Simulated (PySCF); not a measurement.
# Electric field gradients and quadrupole coupling constants

C3H13NSi3.
Numbering: `[CH2:1]=[CH:2][Si@H:3]([NH2:4])[CH2:5][SiH2:6][SiH3:7]` (hydrogens: H8, H9 on C1; H10 on C2; H11 on Si3; H12, H13 on N4; H14, H15 on C5; H16, H17 on Si6; H18, H19, H20 on Si7)

Structure used (GFN2-xTB), in Å, numbered top down from 1:
```xyz
20
C3H13NSi3 angstrom
C     -2.465    2.399    0.525
C     -2.456    1.112    0.221
Si    -0.951    0.178   -0.423
N     -1.596   -1.264   -1.117
C      0.204   -0.374    0.984
Si     1.718   -1.392    0.453
Si     3.111   -0.228   -0.971
H     -1.586    3.013    0.408
H     -3.341    2.906    0.903
H     -3.370    0.547    0.360
H     -0.192    1.049   -1.344
H     -0.962   -2.004   -1.367
H     -2.322   -1.187   -1.811
H     -0.373   -0.950    1.707
H      0.547    0.515    1.514
H      2.413   -1.826    1.679
H      1.233   -2.643   -0.161
H      2.919    1.225   -0.920
H      4.530   -0.456   -0.676
H      2.935   -0.610   -2.377
```

Field gradients from the PBE0/pcSseg-1 density (PySCF, non-relativistic), principal values in atomic units, ordered |Vxx| ≤ |Vyy| ≤ |Vzz|:

| atom | Vxx | Vyy | Vzz |
| --- | --- | --- | --- |
| N4 | 0.2960 | 0.6158 | -0.9118 |

Question: Find the asymmetry η = (Vxx − Vyy)/Vzz and the couplings χ = eQV/h (234.96 MHz × Q in barn × V in au), with Q(14N) = 0.02044 b.

Answer: 
```csv
atom,environment,nucleus,η,χzz (MHz),χxx (MHz),χyy (MHz)
N4,silicon-bound nitrogen,14N,0.35,-4.379,1.422,2.958
```

Question: What is Vzz at N4 in SI units (1 au = 9.71736 × 10²¹ V/m²)?

Answer: -0.9118 au = -8.860 × 10²¹ V/m².

Question: What couplings would deuterons (Q(2H) = 0.00286 b) have in place of the hydrogens, at this geometry?

Answer: 
```json
{"atom": "H8", "bonded to": "C1", "bond length (Å)": "1.078", "Vzz (au)": "0.3326", "η": "0.05", "χzz (kHz)": "224"}
{"atom": "H9", "bonded to": "C1", "bond length (Å)": "1.080", "Vzz (au)": "0.3305", "η": "0.04", "χzz (kHz)": "222"}
{"atom": "H10", "bonded to": "C2", "bond length (Å)": "1.083", "Vzz (au)": "0.3274", "η": "0.02", "χzz (kHz)": "220"}
{"atom": "H11", "bonded to": "Si3", "bond length (Å)": "1.479", "Vzz (au)": "0.1503", "η": "0.01", "χzz (kHz)": "101"}
{"atom": "H12", "bonded to": "N4", "bond length (Å)": "1.006", "Vzz (au)": "0.4303", "η": "0.17", "χzz (kHz)": "289"}
{"atom": "H13", "bonded to": "N4", "bond length (Å)": "1.007", "Vzz (au)": "0.4309", "η": "0.16", "χzz (kHz)": "290"}
{"atom": "H14", "bonded to": "C5", "bond length (Å)": "1.090", "Vzz (au)": "0.3209", "η": "0.01", "χzz (kHz)": "216"}
{"atom": "H15", "bonded to": "C5", "bond length (Å)": "1.090", "Vzz (au)": "0.3207", "η": "0.01", "χzz (kHz)": "216"}
{"atom": "H16", "bonded to": "Si6", "bond length (Å)": "1.475", "Vzz (au)": "0.1569", "η": "0.01", "χzz (kHz)": "105"}
{"atom": "H17", "bonded to": "Si6", "bond length (Å)": "1.475", "Vzz (au)": "0.1574", "η": "0.03", "χzz (kHz)": "106"}
{"atom": "H18", "bonded to": "Si7", "bond length (Å)": "1.467", "Vzz (au)": "0.1631", "η": "0.01", "χzz (kHz)": "110"}
{"atom": "H19", "bonded to": "Si7", "bond length (Å)": "1.467", "Vzz (au)": "0.1630", "η": "0.00", "χzz (kHz)": "110"}
{"atom": "H20", "bonded to": "Si7", "bond length (Å)": "1.467", "Vzz (au)": "0.1629", "η": "0.00", "χzz (kHz)": "109"}
```

Isolated species at its GFN2-xTB geometry (one conformer only). GFN2-xTB bond lengths can be off by several hundredths of an ångström, more for odd bonds, and the gradients follow them. A larger basis could move these couplings by a tenth or more.

The PBE0/pcSseg-1 NMR shielding run behind this (20 atoms in its input) took 2.1 min on one thread of Intel Xeon at 2.5 GHz, with a peak memory of 0.91 GiB. The host was shared, so the time is rough.
